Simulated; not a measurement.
Energy profile

The step: CH₃BClF ([CH3][B]([F])[Cl]) → CH₂BF ([CH2][B][F]) + HCl; bonds formed: Cl2–H4; bonds broken: B1–Cl2, C3–H4 (atoms numbered as in the saddle structure below).

B1  (-0.623, -0.487, 0.100)
Cl2  (0.627, -0.693, -1.907)
C3  (-0.012, 0.674, 0.614)
H4  (0.994, -0.250, -0.650)
F5  (-1.259, -1.605, 0.159)
H6  (-0.075, 0.871, 1.681)
H7  (0.348, 1.490, 0.003)
(Å)

Electronic energies by CCSD(T) at an estimated basis limit (MP2 extrapolated from triple and quadruple zeta, plus CCSD(T) − MP2 in triple zeta), on PBE0-D4/def2-TZVP structures; CH3BClF, closed shell; no counterpoise correction. Basis: def2-TZVPP and def2-QZVPP; cores frozen in the correlated methods. Extrapolation: Hartree–Fock as exp(−7.88 √X), correlation as X^−2.97.

Problem. Give the profile in kJ/mol, counted from the start structure. (An estimate is asked for; the value comes from the calculation.)

Solution. By the calculation:
```tsv
point	kJ/mol
start structure	0.0
saddle	350.1
end structure	315.5
separated: CH2BF (linked as [CH2][B][F]; B1, C3, F5, H6, H7; singlet) + HCl (Cl2, H4; singlet)	334.0
```

No T1 diagnostic of these runs exceeds 0.014.

For scale, one of the runs: CCSD(T)/def2-TZVPP, 177 basis functions, launched by `dft run in.yaml --threads 2 --pin off --events-out ev --progress --plain --max-ram 4352MiB`. Hardware: 2 CPU threads of an Arm Neoverse V1, shared host. Wall time 47 s; peak host memory 1.7 GiB.
